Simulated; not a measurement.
An input meant for CrI₂ (charge 0, quintet; atoms displaced at random, 0.08 Å in each coordinate).

```yaml
crystal:
  periodic: [false, false, false]
  atoms:
    - {symbol: Cr, position_ang: [-0.041572, -0.072697, -0.004231]}
    - {symbol: I, position_ang: [-0.022687, 0.093601, 2.640494]}
    - {symbol: I, position_ang: [-0.103897, 0.114811, -2.595381]}
basis:
  gaussian: {orbitals: def2-TZVP, fitting: {mean_field: cc-pVTZ-jkfit}}
magnetization: {spin_polarized: true, initial_magnetization: 4}
hamiltonian: {xc: {name: B97}}
scf: {lower_state_search: off}
```

```sh
$ dft run in.yaml --threads 4 --pin off --events-out ev --progress --plain --max-ram 3916MiB
```

Shortened log:

```
Functional definition: B97
Error: [file] the basis set cc-pVTZ-JKFIT has no functions for Cr
```

In the def2 sets I takes a core potential; there is no spin–orbit coupling.

Run time: the run behind this (3 atoms in its input) lasted 0.05 s of wall time on 4 threads of Arm Neoverse V2. The host was shared, and the program was a development build.
